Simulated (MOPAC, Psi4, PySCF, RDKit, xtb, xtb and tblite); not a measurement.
Two geometries of C6H8OS, SMILES CCc1ccc(O)s1, relaxed at GFN2-xTB with one dihedral held; other torsions can differ between them too.

Structure A

```
16

C      2.2837     0.7671     0.5196
C      1.6271    -0.0741    -0.5766
C      0.1673    -0.2461    -0.3306
C     -0.4989    -1.3447     0.0995
C     -1.8928    -1.1420     0.2604
C     -2.2646     0.1255    -0.0502
O     -3.4946     0.6950    -0.0211
S     -0.9232     1.1010    -0.5480
H      2.1561     0.2905     1.4889
H      1.8284     1.7539     0.5573
H      3.3471     0.8806     0.3240
H      2.0933    -1.0611    -0.6124
H      1.7824     0.4133    -1.5420
H     -0.0184    -2.2866     0.2965
H     -2.5776    -1.9040     0.5898
H     -4.1437     0.0449     0.2717
```

Structure B

```
16

C      2.2786     0.7767     0.5085
C      1.6294    -0.0776    -0.5821
C      0.1662    -0.2367    -0.3468
C     -0.5053    -1.3285     0.0986
C     -1.8972    -1.1218     0.2464
C     -2.2775     0.1368    -0.0864
O     -3.5109     0.6943    -0.0020
S     -0.9109     1.1046    -0.5927
H      2.1335     0.3179     1.4838
H      1.8323     1.7683     0.5235
H      3.3454     0.8771     0.3251
H      2.0902    -1.0676    -0.5980
H      1.7967     0.3947    -1.5532
H     -0.0252    -2.2662     0.3152
H     -2.5868    -1.8711     0.5904
H     -3.9941     0.6186    -0.8338
```

Q: Which is lower in energy at the level Psi4 with B3LYP-D3(BJ)/def2-SVP // GFN2-xTB, and by how much?

A: A is lower, by 6.62 kJ/mol (dihedral S8–C6–O7–H16: 180° in A, 90° in B).

E(B) − E(A) in kJ/mol at the other levels, on the same two geometries: GFN2-xTB (xtb and tblite) 8.48; MMFF94 // GFN2-xTB (RDKit) 24.94; B3LYP/def2-SVP // GFN2-xTB (Psi4) 6.65; PBE/def2-SVP // GFN2-xTB (Psi4) 7.23; PBE-D3(BJ)/def2-SVP // GFN2-xTB (Psi4) 7.23; UFF // GFN2-xTB (RDKit) 29.56; PM6, restricted, heats of formation // GFN2-xTB (MOPAC) 8.94; PM3, restricted, heats of formation // GFN2-xTB (MOPAC) 10.04; GFN1-xTB // GFN2-xTB (xtb) 8.05; restricted B3LYP/6-31G*, spherical d, density fitting // GFN2-xTB (PySCF) 5.07; restricted Hartree-Fock/STO-3G // GFN2-xTB (PySCF) 16.82; restricted Hartree-Fock/LANL2DZ, with its core potentials past Ne // GFN2-xTB (PySCF) 0.52; restricted B3LYP/6-311+G**, spherical d, density fitting // GFN2-xTB (PySCF) 3.23.
